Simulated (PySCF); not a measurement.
A PySCF script (with the pyscf-properties extension) for the NMR shieldings of SMILES [Br][Zn]([Br])(<-[n]1ccccc1)<-[n]1ccccc1, C10H10Br2N2Zn, on a PBE0-D3(BJ)/def2-SVP geometry:

```python
import basis_set_exchange as bse
import numpy as np
from pyscf import gto, dft
from pyscf.prop import nmr

atoms = """
Zn    1.738588   -0.018096    1.069327
Br    1.351389   -0.028700    3.396559
Br    3.626252   -0.027621   -0.356182
N     0.583062    1.602718    0.369439
C    -0.446293    2.058328    1.089472
C    -1.252104    3.099572    0.642501
C    -0.964849    3.686364   -0.588149
C     0.117905    3.212998   -1.325446
C     0.869564    2.163431   -0.808830
H    -0.599618    1.572137    2.059086
H    -2.085785    3.445152    1.256217
H    -1.575682    4.509869   -0.966205
H     0.385736    3.650014   -2.288888
H     1.742001    1.751110   -1.328069
N     0.560013   -1.614409    0.350992
C     0.803488   -2.123181   -0.860169
C     0.040766   -3.157260   -1.391136
C    -1.007161   -3.670925   -0.630807
C    -1.250555   -3.138753    0.633625
C    -0.436493   -2.108558    1.091423
H     1.653583   -1.684220   -1.394181
H     0.273774   -3.551853   -2.381557
H    -1.625420   -4.484553   -1.017952
H    -2.056169   -3.517823    1.264837
H    -0.555953   -1.661970    2.084734
"""
names = {"Zn": "pcSseg-2", "Br": "pcSseg-1", "N": "pcSseg-1", "C": "pcSseg-1", "H": "pcSseg-1"}
basis = {el: gto.basis.parse(bse.get_basis(n, elements=[el], fmt="nwchem")) for el, n in names.items()}
mol = gto.M(atom=atoms, basis=basis, charge=0, verbose=0)
mf = dft.RKS(mol, xc="PBE")
mf.grids.level = 2
mf.grids.alignment = dft.numint.BLKSIZE   # the property module wants whole blocks of grid points
mf.conv_tol = 1e-9
mf.kernel()

calc = nmr.RKS(mf)   # GIAO
sigma = calc.kernel()   # uncoupled for a functional without exact exchange
for i, s in enumerate(sigma):   # ppm
    w = np.linalg.eigvalsh((s + s.T) / 2)
    print("%2d %-2s iso %8.1f  s11 %8.1f  s22 %8.1f  s33 %8.1f" % (i, mol.atom_pure_symbol(i), w.mean(), *w))
```

**Question.** What does it print?

**Answer.** 
```
 0 Zn iso   1428.8  s11   1182.8  s22   1305.4  s33   1798.4
 1 Br iso   2922.2  s11   2812.4  s22   2969.6  s33   2984.5
 2 Br iso   2934.0  s11   2835.0  s22   2978.0  s33   2989.0
 3 N  iso    -37.5  s11   -229.7  s22   -147.4  s33    264.6
 4 C  iso     28.0  s11    -75.2  s22     10.6  s33    148.5
 5 C  iso     51.8  s11    -57.0  s22     43.5  s33    168.9
 6 C  iso     39.0  s11    -71.5  s22     14.3  s33    174.3
 7 C  iso     52.0  s11    -56.5  s22     43.4  s33    169.0
 8 C  iso     27.6  s11    -75.2  s22      8.7  s33    149.4
 9 H  iso     21.6  s11     13.8  s22     19.4  s33     31.5
10 H  iso     23.9  s11     20.4  s22     23.9  s33     27.4
11 H  iso     23.5  s11     20.1  s22     24.4  s33     26.1
12 H  iso     23.9  s11     20.3  s22     23.9  s33     27.4
13 H  iso     21.4  s11     12.9  s22     19.3  s33     31.9
14 N  iso    -37.4  s11   -229.3  s22   -147.4  s33    264.6
15 C  iso     27.6  s11    -75.2  s22      8.9  s33    149.1
16 C  iso     52.0  s11    -56.6  s22     43.6  s33    169.0
17 C  iso     39.1  s11    -71.4  s22     14.2  s33    174.3
18 C  iso     51.8  s11    -56.9  s22     43.5  s33    168.9
19 C  iso     27.9  s11    -75.2  s22     10.1  s33    148.9
20 H  iso     21.4  s11     13.0  s22     19.3  s33     31.9
21 H  iso     23.9  s11     20.3  s22     23.9  s33     27.4
22 H  iso     23.6  s11     20.1  s22     24.4  s33     26.2
23 H  iso     23.9  s11     20.3  s22     23.9  s33     27.4
24 H  iso     21.5  s11     13.6  s22     19.3  s33     31.6
```

These numbers come from an equivalent density-fitted implementation of the same equations, which agrees with the script to about 0.01 ppm for H and up to a few tenths of a ppm for heavy atoms, so last digits may differ.

**Question.** Turn these shieldings into chemical shifts. Shifts are taken against calculated references (same method and geometry level): $^{79}$Br (2551.78 ppm) vs HBr; NH3 for $^{15}$N (265.06 ppm); $^{13}$C (180.03 ppm) and $^{1}$H (31.20 ppm) against TMS.

**Answer.** Averaging equivalent atoms: Br 1/2: -376; N 3/14: 302.5; C 4/8/15/19: 152.2; C 6/17: 141.0; C 5/7/16/18: 128.1; H 9/13/20/24: 9.72; H 11/22: 7.65; H 10/12/21/23: 7.32 ppm. No reference was computed at this level for Zn. Experimental scales use liquid or dissolved standards, which lie at an offset from isolated NH3 (liquid NH3: subtract about 20 ppm). Unscaled 15N shifts of sp2 nitrogen come out 20 to 40 ppm too high even then.

Relativistic effects, spin–orbit coupling among them, are left out; they matter for Br and for the light atoms bonded to it.

Size and cost of the density-fitted run: 409 basis functions; peak memory 3.3 GiB.

Time and hardware: the PBE/pcSseg-1 Zn:pcSseg-2 NMR shielding run behind this (25 atoms in its input) took 90 s on 2 threads of AMD EPYC 9R45. The host was shared, so the time is rough.
